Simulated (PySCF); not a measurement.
Hf(C5H4I)Cl3, C₅H₄Cl₃HfI (singlet state).
Bonds: Hf1–C2, Hf1–C4, Hf1–C5, Hf1–C6, Hf1–C7, Hf1–Cl12, Hf1–Cl13, Hf1–Cl14, C2–I3, C2–C4, C2–C7, C4–C5, C5–C6, C6–C7. Hydrogens: H8 on C4; H9 on C5; H10 on C6; H11 on C7.

Computed with PBE0-D3(BJ)/def2-SVP geometry optimisation, gas phase, def2 core potentials past Kr in PySCF.

Task: List the bond lengths, angles and torsions at this level.

Result: 
```
                        bond  length (bohr)
                      Hf1–C2          4.718
              Hf1–C4, Hf1–C7          4.730
              Hf1–C5, Hf1–C6          4.722
Hf1–Cl12, Hf1–Cl13, Hf1–Cl14          4.445
                       C2–I3          3.927
                C2–C4, C2–C7          2.680
                C4–C5, C6–C7          2.674
               C4–H8, C7–H11          2.057
                       C5–C6          2.679
               C5–H9, C6–H10          2.059
```

Bonds in one row agree within 0.02 bohr and their mean is given. A selection of angles:
```
        angle  degrees
    C2–Hf1–C4     33.0
    C2–Hf1–C5     54.4
  C2–Hf1–Cl12     97.6
  C2–Hf1–Cl13    141.2
    C4–Hf1–C5     32.9
    C4–Hf1–C6     54.6
    C4–Hf1–C7     54.8
  C4–Hf1–Cl12    130.4
  C4–Hf1–Cl13    118.5
  C4–Hf1–Cl14     85.0
    C5–Hf1–C6     33.0
  C5–Hf1–Cl12    139.1
  C5–Hf1–Cl13     88.8
  C5–Hf1–Cl14    106.6
  C6–Hf1–Cl14    138.2
  C7–Hf1–Cl14    131.3
Cl12–Hf1–Cl13    105.3
Cl12–Hf1–Cl14    106.6
Cl13–Hf1–Cl14    104.4
    Hf1–C2–I3    117.8
    Hf1–C2–C4     73.8
     I3–C2–C4    125.6
     C4–C2–C7    108.7
    Hf1–C4–C2     73.3
    Hf1–C4–C5     73.4
     C2–C4–C5    107.3
    Hf1–C5–C4     73.7
    Hf1–C5–C6     73.5
     C4–C5–C6    108.3
```

Dihedral angles: C4–Hf1–C2–I3 122° (anticlinal); C2–Hf1–C5–C4 -38° (synclinal); C2–Hf1–C6–C5 -78° (synclinal).

All 3 Cl–Hf bonds measure 2.351 to 2.353 Å. All 5 C–C bonds measure 1.415 to 1.418 Å. Hf1 (hafnium bonded to 5 C and 3 Cl) has angles from 32.9° to 141.2°.

Not checked by PBE0-D3(BJ)/def2-SVP frequencies. Torsions: Hf1–C2–C4–Hf1 0°, Hf1–C2–C7–Hf1 0°, Hf1–C4–C5–Hf1 0°, Hf1–C5–C6–Hf1 0°, Hf1–C6–C7–Hf1 0°.

On an Intel Xeon 6975P-C with one thread, shared host with 192 logical CPUs at a one-minute load of 97, this took 5.7 min and 1.2 GiB of memory at its peak. That covers the optimisation of the geometry.
